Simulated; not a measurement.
Reactions of AlClH7NSi2, SMILES `[SiH3][N]([SiH3])[AlH][Cl]`.

Calculated with an electronic-structure code (gas phase, PBE0-D4/def2-TZVP geometries, no zero-point term in ΔE). CCSD(T)/CBS is the MP2 limit (def2-TZVPP, def2-QZVPP) plus CCSD(T) − MP2 in def2-TZVPP, frozen cores. This one scheme is used for every species. DFT in def2-TZVPP. Elements past krypton have def2 core potentials. For Br, Ga, Ge, In outer-core shells are correlated without core-valence functions, which leaves a few kJ/mol of doubt a bond. Scalar relativity is left out up to krypton. Each species was taken in one conformer, which may not be the lowest.

```tsv
reaction	PBE-D4 (eV)
`[SiH3][N]([SiH3])[AlH][Cl]` + `[OH][GeH2][OH]` → `[OH][GeH2][O][SiH3]` + `[SiH3][NH][AlH][Cl]`	-0.43
`[SiH3][N]([SiH3])[AlH][Cl]` + `C1NCS1` → `[SiH3]N1CSC1` + `[SiH3][NH][AlH][Cl]`	0.09
`[SiH3][N]([SiH3])[AlH][Cl]` + `N=C1C[SiH2]1` → `[SiH3]/N=C1\C[SiH2]1` + `[SiH3][NH][AlH][Cl]`	0.18
`[SiH3][N]([SiH3])[AlH][Cl]` + `CBNC` → `C[NH][AlH][Cl]` + `CBN([SiH3])[SiH3]`	0.44
`[SiH3][N]([SiH3])[AlH][Cl]` + `[OH][In]([SH])[Br]` → `[SiH3][O][In]([SH])[Br]` + `[SiH3][NH][AlH][Cl]`	-0.36
`[SiH3][N]([SiH3])[AlH][Cl]` + `N#[C][AlH2]` → `N#[C][AlH][Cl]` + `[AlH2][N]([SiH3])[SiH3]`	0.06
`[SiH3][N]([SiH3])[AlH][Cl]` + `C[CH2][GaH][CH3]` → `[CH3][AlH][N]([SiH3])[SiH3]` + `C[CH2][GaH][Cl]`	0.14
`[SiH3][N]([SiH3])[AlH][Cl]` + `[Cl][AlH][Cl]` → `[AlH2][N]([SiH3])[SiH3]` + `[Cl][Al]([Cl])[Cl]`	0.18
`[SiH3][N]([SiH3])[AlH][Cl]` + `C[SiH2]N` → `C[SiH](N)[AlH][Cl]` + `[SiH3]N[SiH3]`	0.99
`[SiH3][N]([SiH3])[AlH][Cl]` + `CNC` → `C[N](C)[AlH][Cl]` + `[SiH3]N[SiH3]`	0.09
```

Question: Give the CCSD(T)/CBS values in the same order. (Best estimate.)

Answer: The calculation gave: -0.50, 0.12, 0.23, 0.44, -0.48, 0.08, 0.23, 0.19, 1.20, 0.12 eV.

Largest T1 diagnostic: 0.014, for `[SiH3]/N=C1\C[SiH2]1`.

Wall times of runs on species here (4 to 15 atoms): PBE-D4/def2-TZVPP single point (26 runs), 0.5 to 9.5 s each on 2 to 4 threads, plus one NVIDIA H100 GPU for 3 of the runs; PBE0-D4/def2-TZVP vibrational analysis (19 runs), 11 s to 4.2 min each on 2 to 4 threads, plus one NVIDIA H100 GPU for 2 of the runs. They ran on various AMD EPYC, Arm Neoverse and Intel Xeon processors (where recorded). Some hosts and some GPUs were shared, so the times are rough. The program was a development build.
